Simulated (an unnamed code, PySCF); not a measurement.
Energy difference 2 R1 + 2 R2 + 3 R3 → 6 P1 + P2, each structure at its B3LYP-D3(BJ)/def2-SVP stationary point, reached from a drawn start (curvature not checked).
P1, H2 (SMILES [H][H]) (charge 0, multiplicity 1, Z-matrix in Å and degrees):
```
H
H 1 0.7609
```
R1, HCl (SMILES Cl) (charge 0, multiplicity 1, Z-matrix in Å and degrees):
```
Cl
H 1 1.2895
```
R2: NH3 (SMILES N), charge 0, multiplicity 1.
R3: SiH4 (SMILES [SiH4]), charge 0, multiplicity 1.
P2: Cl2H8N2Si3 (SMILES [SiH3]N[Si](Cl)(Cl)N[SiH3]), charge 0, multiplicity 1.

P less R. No zero-point or thermal terms. One arrangement of each flexible species, with no search for the lowest.

Frozen-core correlation throughout. CBS: X⁻³ extrapolation of the correlation energy, Hartree–Fock from the larger set.

Codes used: the unnamed code with Gaussian orbitals; PySCF for the D3/D4 terms. No computed number here is a measurement.

PBE/def2-TZVPP gives -62.67 kcal/mol for the reaction energy.

### Question
How do the other levels lie against it? Give each less PBE: PBE-D3(BJ)/def2-TZVPP, r2SCAN/def2-TZVPP, B3LYP/def2-TZVPP, wB97M-V/def2-TZVPP, MP2/CBS(cc-pV(T+d)Z, cc-pV(Q+d)Z), MP2/CBS(cc-pV(T+d)Z, cc-pV(Q+d)Z) + ΔCCSD(T)/cc-pV(D+d)Z.

### Answer
PBE-D3(BJ)/def2-TZVPP -7.80; r2SCAN/def2-TZVPP -13.17; B3LYP/def2-TZVPP 3.25; wB97M-V/def2-TZVPP -12.80; MP2/CBS(cc-pV(T+d)Z, cc-pV(Q+d)Z) -25.47; MP2/CBS(cc-pV(T+d)Z, cc-pV(Q+d)Z) + ΔCCSD(T)/cc-pV(D+d)Z -12.64 kcal/mol. 1 of 6 lie above PBE; the widest gap is to MP2/CBS(cc-pV(T+d)Z, cc-pV(Q+d)Z).
